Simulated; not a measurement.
Reactions of CH7FGeSi, SMILES `F[CH]([SiH3])[GeH3]`.

Isolated molecules relaxed with PBE0-D4/def2-TZVP; ΔE leaves out vibrations. CBS: MP2 limit from def2 TZ/QZ plus the TZ coupled-cluster correction, frozen cores. This one scheme is used for every species. DFT in def2-TZVPP. For Ge, Se outer-core shells are correlated without core-valence functions, which leaves a few kJ/mol of doubt a bond. Scalar relativity is left out up to krypton. Each species was taken in one conformer, which may not be the lowest.

```csv
reaction,CCSD(T)/CBS(def2) (eV)
`F[CH]([SiH3])[GeH3]` + `C=CCN` → `C=CCN[SiH3]` + `F[CH2][GeH3]`,-0.66
`F[CH]([SiH3])[GeH3]` + `CCl` → `F[CH]([GeH3])CCl` + SiH₄,?
`F[CH]([SiH3])[GeH3]` + `[OH][AlH][OH]` → `[OH][Al]([OH])[SiH3]` + `F[CH2][GeH3]`,-0.21
`F[CH]([SiH3])[GeH3]` + `C[SiH3]` → `C[SiH2][GeH3]` + `FC[SiH3]`,?
`F[CH]([SiH3])[GeH3]` + `NC#CO` → `NC#C[O][GeH3]` + `FC[SiH3]`,-0.53
`F[CH]([SiH3])[GeH3]` + `OCF` → `FCOC(F)[SiH3]` + GeH₄,0.28
`F[CH]([SiH3])[GeH3]` + `ClB[SeH]` → `[SiH3][Se]BCl` + `F[CH2][GeH3]`,?
`F[CH]([SiH3])[GeH3]` + `BS` → `BSC(F)[SiH3]` + GeH₄,0.20
`F[CH]([SiH3])[GeH3]` → `C[SiH2][GeH2][F]`,-2.12
`F[CH]([SiH3])[GeH3]` + `NCS` → `NC[S][GeH3]` + `FC[SiH3]`,-0.78
```

Problem. Fill in the missing values. (Best estimate.)

Solution. The program gave: `F[CH]([SiH3])[GeH3]` + `CCl` → `F[CH]([GeH3])CCl` + SiH₄: +0.11 eV; `F[CH]([SiH3])[GeH3]` + `C[SiH3]` → `C[SiH2][GeH3]` + `FC[SiH3]`: -0.38 eV; `F[CH]([SiH3])[GeH3]` + `ClB[SeH]` → `[SiH3][Se]BCl` + `F[CH2][GeH3]`: -0.73 eV.

Largest T1 diagnostic: 0.015, for `BS`.

Wall times of runs on species here (5 to 14 atoms): PBE0-D4/def2-TZVPP single point (24 runs), 0.45 to 6.5 s each; PBE0-D4/def2-TZVP vibrational analysis (19 runs), 8 s to 4.2 min each. They ran on 2 to 4 threads of various AMD EPYC, Arm Neoverse and Intel Xeon processors (where recorded). Some hosts were shared with other jobs. The program was a development build.
